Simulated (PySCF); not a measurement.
Constitutional and geometric isomers with formula C2H4BN. Isolated molecules, 0 K electronic values unless said otherwise. One relaxed conformer stands for each flexible species; it need not be the lowest. Strings in code marks are SMILES.

Level of theory: TPSSh-D3(BJ)/def2-TZVP // CAM-B3LYP-D3(BJ)/def2-TZVP (PySCF). All candidates: neutral, multiplicity 1. Excitations are Tamm–Dancoff values on a coarser integration grid. The basis has no diffuse functions, so Rydberg states are missing or too high.

```
Item                                           Result
-------------------------------------------  --------
HOMO–LUMO gap                                 4.85 eV
brightest of the four lowest singlets (TDA)   5.54 eV
HOMO                                         -6.39 eV
```

Question: Name which member has these values.
A) `[H]/B=C/N=C`
B) `BN=C=C`
C) `BNC#C`
D) `NC1=CB1`

Answer: B, `BN=C=C`. The others give `BNC#C`: 5.55 eV, 5.63 eV, -6.59 eV; `NC1=CB1`: 6.80 eV, 6.89 eV, -6.48 eV; `[H]/B=C/N=C`: 3.56 eV, 5.52 eV, -5.83 eV
